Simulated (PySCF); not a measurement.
HBrF₂Si, singlet, at a GFN2-xTB geometry.

Here is a job for PySCF.
```python
from pyscf import gto, scf, dft, solvent

mol = gto.M(
    atom='''
Si   -0.936877    0.015578    0.350435
F    -1.579760   -1.182532   -0.464303
F    -1.504804    1.305716   -0.374525
Br    1.205994   -0.037276    0.026239
H    -1.332436   -0.022101    1.724991
''',
    basis='6-31g',
    charge=0,
    spin=0,
    verbose=4,
)

mf = dft.RKS(mol)
mf.xc = 'b3lyp'
mf = mf.PCM()
mf.with_solvent.method = 'SS(V)PE'
mf.with_solvent.eps = 7.4257
mf.kernel()
```

Q: Give the Mulliken (on the basis functions themselves) charges in atom order at the level B3LYP/6-31G, SS(V)PE(tetrahydrofuran) (PySCF).

A: Si1 1.11, F2 -0.44, F3 -0.44, Br4 -0.17, H5 -0.06

Q: What is the computed dipole moment (B3LYP/6-31G, SS(V)PE(tetrahydrofuran))?

A: 2.72 D
